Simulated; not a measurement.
All-electron atom: Cm I in [Rn] 5f8 7s2 (not the ground configuration). All-electron calculation, Dirac Kohn-Sham, PBEsol, spin-unpolarised, spherical densities, finite nucleus; open shells fill j = l - 1/2 first; Fermi nuclear charge, rms radius 5.8153 fm. Program: a radial shooting solver on a logarithmic mesh with Libxc functionals.

Normalised radial functions P(r) = r R(r) (large component), r in bohr:

r           5d5/2    6p3/2    7s1/2
0.002621   0.0003   0.0077   0.0361
0.003609   0.0007   0.0133   0.0395
0.004971   0.0017   0.0226   0.0404
0.0069     0.0043   0.0380   0.0366
0.009502   0.0100   0.0605   0.0258
0.01309    0.0227   0.0913   0.0065
0.01802    0.0494   0.1271  -0.0203
0.02482    0.1018   0.1561  -0.0476
0.03418    0.1934   0.1542  -0.0601
0.04744    0.3314   0.0878  -0.0380
0.06534    0.4719  -0.0486   0.0208
0.08998    0.5072  -0.1914   0.0781
0.1239     0.2814  -0.1947   0.0624
0.1706    -0.2301   0.0292  -0.0435
0.2369    -0.6961   0.2894  -0.1161
0.3262    -0.5307   0.1859  -0.0103
0.4492     0.3259  -0.2576   0.1519
0.6186     1.1501  -0.4416   0.0924
0.852      1.2230   0.0126  -0.1611
1.183      0.7042   0.6663  -0.2486
1.629      0.2404   0.8731  -0.0022
2.243      0.0458   0.6280   0.3571
3.089      0.0043   0.2846   0.5557
4.254      0.0002   0.0806   0.5099
5.905      0.0000   0.0119   0.2996
8.132      0.0000   0.0008   0.1124
11.2       0.0000   0.0000   0.0245

5d5/2: eigenvalue -110.90 eV, 2 radial nodes at r = 0.150, 0.404 bohr, <r> = 0.820 bohr, 90 % of the charge inside 1.19 bohr. 6p3/2: eigenvalue -20.619 eV, 4 radial nodes at r = 0.0591, 0.165, 0.377, 0.847 bohr, <r> = 1.80 bohr, 90 % of the charge inside 2.62 bohr. 7s1/2: eigenvalue -3.932 eV, 6 radial nodes at r = 0.0142, 0.0592, 0.152, 0.332, 0.700, 1.63 bohr, <r> = 4.02 bohr, 90 % of the charge inside 5.94 bohr.

The run behind this took 0.16 s (wall time) on one thread (processor not recorded).
